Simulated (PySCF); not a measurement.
# Finite-field polarisability of Ti²⁺ (titanium, charge +2)

[Ar] 3d2, high-spin 3F determinant. All numbers are calculated (PySCF 2.14, the spin-free X2C one-electron Hamiltonian (Gaussian nucleus), in aug-cc-pVTZ-DK (8s7p5d3f2g, 93 functions)). Frozen: [Ar]. Energy changes in a uniform field (μhartree):

| axis | F (au) | HF | MP2 | CCSD | CCSD(T) |
| --- | --- | --- | --- | --- | --- |
| x | 0.0068 | -99.740 | -101.163 | -102.115 | -102.115 |
| x | 0.0136 | -399.420 | -405.155 | -409.021 | -409.021 |
| y | 0.0068 | -99.740 | -101.163 | -102.115 | -102.115 |
| y | 0.0136 | -399.420 | -405.155 | -409.021 | -409.021 |
| z | 0.0068 | -99.780 | -101.205 | -102.156 | -102.156 |
| z | 0.0136 | -400.067 | -405.831 | -409.689 | -409.689 |

(1) Derive α along x at CCSD(T) from the two fields.

(2) And the mean polarisability at each level?

Answers

(1) With ΔE = −αF²/2 − γF⁴/24, α = −(16 ΔE(F) − ΔE(2F))/(6F²) = 4.415 bohr³.

(2) HF 4.312, MP2 4.374, CCSD 4.415, CCSD(T) 4.415 bohr³.
